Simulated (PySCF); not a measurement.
Isomers of C4H9NO2. The calculation used PySCF 2.14.0, PBE0-D3(BJ)/def2-SVP geometry optimisation, gas phase. Energies are electronic, without zero-point or thermal terms, for one conformer each. No frequencies were run at this level. Point groups hold within 0.08 Å.

Problem. Order them by energy at this level, lowest first, and give relative energies in kJ/mol.
A. `C([N+]([O-])=O)(C)(C)C`
B. `[CH3:1][CH2:2][CH2:3][CH2:4][N+:5](=[O:6])[O-:7]` with C1–C2–C3–C4 57°, C2–C3–C4–N5 57°, C3–C4–N5–O6 -119°
C. `[CH3:1][NH:2][C:3](=[O:4])[CH2:5][O:6][CH3:7]` with C1–N2–C3–O4 0°, N2–C3–C5–O6 -18°, C3–C5–O6–C7 -82°
D. `[CH3:1][CH2:2][O:3][CH2:4][C:5]([NH2:6])=[O:7]` with C1–C2–O3–C4 -179°, C2–O3–C4–C5 180°, O3–C4–C5–N6 0°, C4–C5–N6–H 0° and 180°

Solution. D (0.0), C (27.8), A (222.6), B (243.4).

As drawn, the lowest has an N–H bond, which the highest lacks; the highest has an N–O linkage, which the lowest lacks.

| SMILES | E (Eh) | E rel (kJ/mol) | dipole (D) | point group | A, B, C (MHz) |
| --- | --- | --- | --- | --- | --- |
| CCOCC(N)=O | -362.38575 | 0.0 | 3.78 | Cs | 7706, 1230, 1082 |
| CNC(=O)COC | -362.37516 | 27.8 | 3.10 | C1 | 4288, 1798, 1434 |
| CC(C)(C)[N+](=O)[O-] | -362.30095 | 222.6 | 3.63 | Cs | 3408, 2537, 2141 |
| CCCC[N+](=O)[O-] | -362.29303 | 243.4 | 3.52 | C1 | 4228, 1853, 1607 |

Timing: 4 timed runs behind this (PBE0-D3(BJ)/def2-SVP geometry optimisation; inputs of 16 atoms) took 37 to 56 s of wall time each, on one thread of Intel Xeon 6975P-C or Intel Xeon Platinum 8488C (where recorded). Some hosts were shared, so the times are rough.
